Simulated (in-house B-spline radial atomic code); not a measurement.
# Rf VII (Rf6+): [Ar] (3d3/2)3 (3d5/2)6 4s2 4p6 4d10 4f14 5s2 5p6 5d10 5f13 6s2 6p6 (with a hole in an inner shell)

Method: Dirac-Hartree-Fock, average of the jj configuration, Fermi nucleus of rms radius 5.95324 fm. Calculated with a radial B-spline atomic code at the basis-set limit.

Effective charges: Z_r = [3n² - l(l+1)]/(2<r>) from the radius, Z_e = n√(-2ε) from the energy, and Slater's rules. Values are occupation-weighted means over j. An effective charge above Z reflects the relativistic contraction of the inner shells.

| shell | electrons | ε (eV) | <r> (bohr) | Z_r | Z_e | Slater |
| --- | --- | --- | --- | --- | --- | --- |
| 1s | 2 | -158300 | 0.01124 | 133.40 | 107.87 | 103.70 |
| 2s | 2 | -31454 | 0.04622 | 129.81 | 96.16 | 99.85 |
| 2p | 6 | -25662 | 0.04464 | 112.02 | 86.86 | 99.85 |
| 3s | 2 | -8454.1 | 0.121 | 111.57 | 74.78 | 92.75 |
| 3p | 6 | -6840.3 | 0.1268 | 98.55 | 67.27 | 92.75 |
| 3d | 9 | -5363 | 0.1188 | 88.38 | 59.56 | 83.20 |
| 4s | 2 | -2430.8 | 0.2596 | 92.45 | 53.47 | 77.10 |
| 4p | 6 | -1888.8 | 0.2816 | 81.68 | 47.13 | 77.10 |
| 4d | 10 | -1337.8 | 0.293 | 71.67 | 39.66 | 65.85 |
| 4f | 14 | -846.44 | 0.2805 | 64.16 | 31.55 | 54.45 |
| 5s | 2 | -658.84 | 0.5244 | 71.51 | 34.79 | 47.35 |
| 5p | 6 | -477.23 | 0.5894 | 61.93 | 29.61 | 47.35 |
| 5d | 10 | -281.53 | 0.6788 | 50.83 | 22.74 | 33.85 |
| 6s | 2 | -167.7 | 1.114 | 48.48 | 21.07 | 16.20 |
| 6p | 6 | -116.16 | 1.329 | 39.89 | 17.53 | 16.20 |
| 5f | 13 | -109.23 | 0.8593 | 36.66 | 14.17 | 22.80 |

The least bound orbital is 6p3/2 at -107.3 eV, and it is also the most diffuse (<r> = 1.396 bohr). The part-filled 3d shell lies below the filled 6p shell in orbital energy.

For the 1s electron the small component carries 17.1 % of the norm, the zero-frequency Breit interaction raises the level by 794.6 eV, self-energy by 590.1 eV, and vacuum polarisation lowers it by 179.7 eV.

The run behind this took 1.5 s (wall time) on one thread (processor not recorded).
